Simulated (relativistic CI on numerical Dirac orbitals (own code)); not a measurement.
Calculated at this level of theory: Dirac-Coulomb-Breit CI, orbitals from a KLI potential per configuration, a model potential for QED, unscaled Slater integrals (own radial code, finite nucleus).

The strongest absorption lines from the ground level of an ion, among the configurations computed and to levels below about 43100 eV (vacuum wavelength in nm, gf): 0.02970 (0.37), 0.03661 (0.45), 0.03663 (0.81), 0.03663 (1.5), 0.04007 (0.58), 0.04026 (0.39), 0.05329 (2.1), 0.10350 (1.2).

Problem. Which ion is it?
A. Cn CVIII
B. Cn CVI
C. Cn CIV
D. Lr XCVII

Solution. B. Cn CVI has 7 electrons and the ground level 2s2 2p3 2P°_3/2; the strongest line goes to 2s2 2p2 3d 2D_5/2. The pattern of lines fixes the number of electrons, and along that sequence the line energies rise steadily with the charge (about as its square where n changes within one kind of shell, about linearly where n is kept but much faster in heavy ions where fine structure, which grows about as Z⁴, sets the gap, and irregularly where shells cross), which fixes Z. Configurations outside the model, such as inner-shell arrays, can give stronger lines. At this charge energies of transitions that change n are usually good to better than 1 %, and those within a shell (Δn = 0) to a few per cent.

LS names give the leading component of a level, which can be under half, so a name can repeat, a term be missing and a line seem to break the LS rules.

The calculation behind this took 1.5 s on one thread (processor not recorded).
